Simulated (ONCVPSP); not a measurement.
Pseudopotential generation for neptunium: ONCV, PBEsol, scalar-relativistic.

- Element: neptunium
- Generator: ONCVPSP 4.0.1
- Type: optimised norm-conserving Vanderbilt (ONCV)
- Functional: PBEsol
- Relativity: scalar-relativistic
- Frozen core: [Rn]
- Valence charge: 7
- Reference configuration: 5f4 6d1.5 7s1.5
- Partial waves: 7s: rc 3.50 bohr, ncon 4, nbas 8, qcut 1.8 1/bohr, 2 projectors, debl 1.1 Ha; p scattering state at 0.03 Ha: rc 4.05 bohr, ncon 4, nbas 9, qcut 2.1 1/bohr, 2 projectors, debl 0.8 Ha; 6d: rc 4.00 bohr, ncon 4, nbas 9, qcut 3.1 1/bohr, 3 projectors, debl 3.6 Ha; 5f: rc 1.85 bohr, ncon 3, nbas 7, qcut 14.6 1/bohr, 2 projectors, debl 0.9 Ha
- Local potential: polynomial inside 1.30 bohr (lpopt 5, dvloc0 0 Ha)
- Core correction: none

In the p channel the program set the typed energies aside and used 0.050, 0.850 Ha.

All-electron outer shells of the reference configuration (PBEsol, scalar-relativistic, ld1.x):

```csv
shell,level (eV),outermost node (bohr),outermost maximum (bohr)
6p,-23.60,0.87,1.58
7s,-4.17,1.71,3.42
5f,-3.86,0.43,1.02
6d,-2.05,1.05,2.38
```

Calculated quality:

```
Cutoffs needed      : 44 Ha and 50 Ha (the cutoffs (Ha) at which the residual kinetic energy of the hardest occupied pseudo-wave falls to 1 and 0.1 mHa per electron)
Ghost test          : ghosts flagged at negative energy: s at -226.0 eV, s at -12.8 eV, p at -153.9 eV (a further GHOST(-) flag falls on a real empty level of the atom); GHOST(+) flagged for p at 20.6 eV, d at 53.7 eV, d at 197.2 eV; a true bound ghost makes a file unfit for plane-wave use
Configuration tests : 1 of 4 tests not solved or not reliable
```

Generation and tests took about 8.9 s on one core of a shared server CPU.
